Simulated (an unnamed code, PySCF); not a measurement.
Gas-phase reaction 3 R1 + R2 → 3 P1 + P2, each structure at its B3LYP-D3(BJ)/def2-TZVP stationary point, reached from a drawn start (curvature not checked).
P1, CH4 (SMILES C) (charge 0, multiplicity 1):
| atom | x (Å) | y (Å) | z (Å) |
|---|---|---|---|
| C | 0.0000 | 0.0000 | 0.0000 |
| H | 0.6289 | 0.6289 | 0.6289 |
| H | -0.6289 | -0.6289 | 0.6289 |
| H | 0.6289 | -0.6289 | -0.6289 |
| H | -0.6289 | 0.6289 | -0.6289 |
R1: H2 (SMILES [H][H]), charge 0, multiplicity 1.
P2: SiH4 (SMILES [SiH4]), charge 0, multiplicity 1.
R2, C3H10Si (SMILES C[SiH](C)C) (charge 0, multiplicity 1):
```xyz
14

Si     0.0576     0.2125     0.4399
C     -0.9235     1.3720    -0.6648
C      1.7536    -0.1095    -0.2996
C     -0.8688    -1.4050     0.6694
H      0.2318     0.8557     1.7715
H     -1.0722     0.9328    -1.6545
H     -1.9081     1.5827    -0.2421
H     -0.4062     2.3247    -0.7970
H      2.3444    -0.7705     0.3382
H      1.6664    -0.5827    -1.2808
H      2.3131     0.8199    -0.4261
H     -1.0162    -1.9080    -0.2896
H     -1.8526    -1.2381     1.1132
H     -0.3194    -2.0865     1.3224
```

P less R. No zero-point or thermal terms.

Correlated levels freeze the cores. CBS(a, b) extrapolates the correlation energy as X⁻³ and adds the Hartree–Fock energy of set b.

Codes used: unnamed code (Gaussian basis) for Hartree–Fock, density functionals and correlated methods; PySCF for M06-2X and the D3/D4 terms. No computed number here is a measurement.

### Question
One of these levels gives -0.737 eV for the reaction energy. Name it.
(A) M06-2X/def2-TZVPP
(B) B97M-V/def2-TZVPP
(C) BLYP-D4/def2-TZVPP
(D) MP2/CBS(cc-pV(T+d)Z, cc-pV(Q+d)Z)

### Answer
A, M06-2X/def2-TZVPP. The others give -0.846 (BLYP-D4/def2-TZVPP), -0.984 (B97M-V/def2-TZVPP), -0.654 (MP2/CBS(cc-pV(T+d)Z, cc-pV(Q+d)Z))

The unnamed code is a program for electronic structure.
